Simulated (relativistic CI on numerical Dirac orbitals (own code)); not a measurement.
**Fr²⁺: what numerical and physical settings do to a radial Dirac CI calculation**

Reference input:

```
atom Fr  Z=87  charge=2  electrons=85
nucleus A=223  rms_radius_fm=5.6951
hamiltonian dirac-coulomb  breit=on  qed=on  c_scale=1
orbitals kli  potential=per-configuration
slater_scale 1
correlation none
mixing on
grid step=0.0125 r_max=86.5
scf mixing=0.4 start=green max_iterations=150 tolerance=2e-08 node_fill=0.05
configurations
  [Xe] 4f14 5d10 6s2 6p5
  [Xe] 4f14 5d10 6s2 6p4 6d
  [Xe] 4f14 5d10 6s 6p6
  [Xe] 4f14 5d10 6s2 6p4 6f
  [Xe] 4f14 5d10 6s2 6p3 6d2
end
```

Computed lowest total energy -24255.11993 Ha, first excitation 40305.7 cm⁻¹, 66 SCF steps. Runs with settings changed; * marks those that are bad on purpose:

| Changed | Outcome | Lowest level | ΔE (Ha) | First excitation (cm⁻¹) | SCF steps | Message |
| --- | --- | --- | --- | --- | --- | --- |
| QED terms off, iteration limit 20, SCF tolerance 1e-10 | converged | 6s2 6p5 2P°_3/2 | -21.3 | 40295.8 | 78 |  |
| end of the grid at 43.25 bohr | converged | 6s2 6p5 2P°_3/2 | -2.18e-11 | 40305.7 | 66 |  |
| iteration limit 20 | converged | 6s2 6p5 2P°_3/2 | 0 | 40305.7 | 66 |  |
| node fill of the KLI weights 0, SCF tolerance 1e-10 | converged | 6s2 6p5 2P°_3/2 | 0.0154 | 40009.8 | 77 |  |
| nuclear radius 569.51 fm * | converged | 6s2 6p5 2P°_3/2 | 3640 | 21831.9 | 62 |  |
| charge 3 * | refused |  |  |  | 0 | configuration [Xe] 4f14 5d10 6s2 6p5 has 85 electrons, the ion has 84 |

With so few configurations and no correlation, terms lie too far apart (by 10 to 50 % near neutrality), their order can be wrong, and levels of other configurations are missing.
